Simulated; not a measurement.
Values are calculated unless marked as measured or tabulated.
Task: These are the eigenvalues of the occupied orbitals of an atom or ion with whole-number occupations (eV). Level of theory: scalar-relativistic Kohn-Sham, LDA (Slater exchange, VWN5 correlation), spin-polarised, spherical densities, finite nucleus; Fermi nuclear charge, rms radius of each element as measured or else 0.836 A^(1/3) + 0.57 fm (a radial shooting solver on a logarithmic mesh with Libxc functionals).

| orbital | eigenvalue |
|---|---|
| 1s up | -98486.27 |
| 1s down | -98486.24 |
| 2s up | -17945.26 |
| 2s down | -17945.25 |
| 2p up | -15231.79 |
| 2p down | -15231.77 |
| 3s up | -4408.098 |
| 3s down | -4408.083 |
| 3p up | -3640.466 |
| 3p down | -3640.449 |
| 3d up | -2901.804 |
| 3d down | -2901.788 |
| 4s up | -1057.197 |
| 4s down | -1057.173 |
| 4p up | -805.6757 |
| 4p down | -805.6497 |
| 4d up | -528.6724 |
| 4d down | -528.6440 |
| 4f up | -226.5343 |
| 4f down | -226.5038 |
| 5s up | -211.0875 |
| 5s down | -211.0229 |
| 5p up | -137.3294 |
| 5p down | -137.2560 |
| 5d up | -55.8496 |
| 5d down | -55.7084 |
| 6s up | -31.2981 |
| 6s down | -30.7956 |
| 6p up | -16.4121 |
| 6p down | -15.8714 |

Which element is it, and in what charge state? The configuration may be excited. Open shells, if any, are filled with parallel spins first.

Result: Z = 86, radon, charge +1: Rn+ in [Hg] 6p5. The list shows which subshells hold electrons but not how many an open one holds; the 1s level, -3619.3 hartree, gives Z - s = 85.1 by -(Z - s)^2/2, which with screening and relativity narrows Z to a few neighbours, and the depths of the outer levels then fix element, charge and occupations together.

The run behind this took 3 s on one thread (processor not recorded).
